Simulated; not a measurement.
The numbers below are computed, except where a source is named.
The thorium ion Th+, 89 electrons, occupied as [Rn] 6d1 7s1.75 7d0.25 (fractional occupations, a model configuration). Code: a radial shooting solver on a logarithmic mesh with Libxc functionals. Model: scalar-relativistic Kohn-Sham, PW91, spin-polarised, spherical densities, point nucleus; open shells are filled with parallel spins first (spin-orbit coupling, left out, can overturn this in heavy ions).

Local quantities along the radius. ELF = 1/(1 + alpha^2) is the electron localisation function; alpha = (tau - tau_W)/tau_unif compares the Pauli kinetic energy density with that of the uniform gas (summed over spins); -r V(r) is the screened charge that the Kohn-Sham potential of spin up presents (atomic units); s = |grad rho|/(2 (3 pi^2)^(1/3) rho^(4/3)) is the reduced gradient. tau is taken from the large components.

| r (bohr) | ELF | alpha | -r V(r) | s |
|---|---|---|---|---|
| 0.001843 | 0.999 | 0.02937 | 88.88 | 0.7303 |
| 0.0026 | 0.998 | 0.03884 | 88.40 | 0.6697 |
| 0.003667 | 0.997 | 0.05647 | 87.73 | 0.6432 |
| 0.005173 | 0.991 | 0.09304 | 86.82 | 0.6491 |
| 0.007239 | 0.970 | 0.1762 | 85.61 | 0.6844 |
| 0.01021 | 0.863 | 0.3986 | 83.97 | 0.7347 |
| 0.0144 | 0.534 | 0.9349 | 81.81 | 0.7156 |
| 0.02016 | 0.334 | 1.411 | 79.06 | 0.4917 |
| 0.02843 | 0.525 | 0.9504 | 75.51 | 0.2860 |
| 0.0401 | 0.740 | 0.5928 | 71.06 | 0.3458 |
| 0.05612 | 0.600 | 0.8164 | 65.72 | 0.4709 |
| 0.07916 | 0.351 | 1.359 | 59.23 | 0.3189 |
| 0.1117 | 0.640 | 0.7496 | 51.89 | 0.2294 |
| 0.1575 | 0.599 | 0.8183 | 43.79 | 0.4454 |
| 0.2204 | 0.317 | 1.467 | 35.48 | 0.2440 |
| 0.3109 | 0.702 | 0.6512 | 27.26 | 0.2479 |
| 0.4386 | 0.505 | 0.9904 | 19.97 | 0.5392 |
| 0.6137 | 0.405 | 1.212 | 14.30 | 0.3480 |
| 0.8657 | 0.634 | 0.7593 | 9.805 | 0.4986 |
| 1.221 | 0.357 | 1.341 | 6.460 | 0.6039 |
| 1.709 | 0.604 | 0.8099 | 4.382 | 0.6025 |
| 2.41 | 0.407 | 1.207 | 3.006 | 0.9452 |
| 3.4 | 0.310 | 1.492 | 2.259 | 1.081 |
| 4.796 | 0.294 | 1.550 | 1.802 | 1.940 |
| 6.711 | 0.013 | 8.772 | 1.538 | 2.763 |
| 9.466 | 0.012 | 9.248 | 1.378 | 2.923 |
| 13.35 | 0.003 | 18.18 | 1.387 | 6.637 |
| 18.69 | 0.000 | 113.9 | 1.054 | 31.55 |

On this mesh the ELF has minima near r = 0.020, 0.079, 0.22, 0.52, 1.2, 2.9 bohr, which separate the shells, and maxima near 0.040 (0.74), 0.13 (0.71), 0.31 (0.70), 0.87 (0.63), 1.7 (0.60), 4.0 (0.41).

Self-consistent cycle (total energy in hartree, residual of the potential): 1: -26444.10017, 1e+01; 2: -26449.23964, 7e+00; 3: -26449.74803, 1e+00; 4: -26449.49061, 8e-02; 5: -26449.50207, 8e-02; 6: -26449.50383, 4e-02; 7: -26449.50456, 3e-03; 8: -26449.50458, 7e-05; 9: -26449.50458, 3e-05; 10: -26449.50458, 7e-06; 11: -26449.50458, 7e-07; 12: -26449.50458, 1e-07; 13: -26449.50458, 3e-08; 14: -26449.50458, 4e-09.

The calculation behind this needed 0.52 s (wall time) on one thread (processor not recorded).
